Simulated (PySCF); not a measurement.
Species: SiMe2(NHMe)2, C4H14N2Si.
SMILES: `C[Si](NC)(C)NC`

The closed-shell ground state was solved at several levels (PySCF, density fitting, gas phase, non-relativistic). The structure is a single PBE0-D3(BJ)/def2-SVP conformer in the gas phase; no vibrational or solvent corrections.

| level | basis functions | HOMO (eV) | LUMO (eV) | gap (eV) | dipole (D) |
| --- | --- | --- | --- | --- | --- |
| wB97X-D/pcSseg-1 | 196 | -8.14 | 2.97 | 11.11 | 0.15 |
| PBE0/pcSseg-1 | 196 | -6.25 | 1.16 | 7.41 | 0.11 |

Q: What might PBE0/def2-SVPD (256 basis functions) give for the same quantities?

A: HOMO -6.32 eV, LUMO 0.49 eV, gap 6.81 eV, dipole 0.07 D.

Q: Over all these levels, which gives the widest orbital gap and which the narrowest?

A: wB97X-D/pcSseg-1 (range-separated hybrid) has the widest, 11.11 eV, and PBE0/def2-SVPD (global hybrid, 25 % exact exchange) the narrowest, 6.81 eV. Functional and basis both differ between the two, so the spread mixes both effects.

Q: How far do the dipole and the HOMO energy spread over the levels?

A: The dipole runs from 0.07 to 0.15 D (mean 0.11 D) and the HOMO from -8.14 to -6.25 eV.

Wall times with 21 atoms in the input: PBE0/pcSseg-1 NMR shielding, 14 s; wB97X-D/pcSseg-1 NMR shielding, 15 s; TDDFT PBE0/def2-SVPD, 23 s. They ran on 2 threads of AMD EPYC 9R45. Each time covers all that its run computed. The hosts were shared with other jobs, which can slow a run.
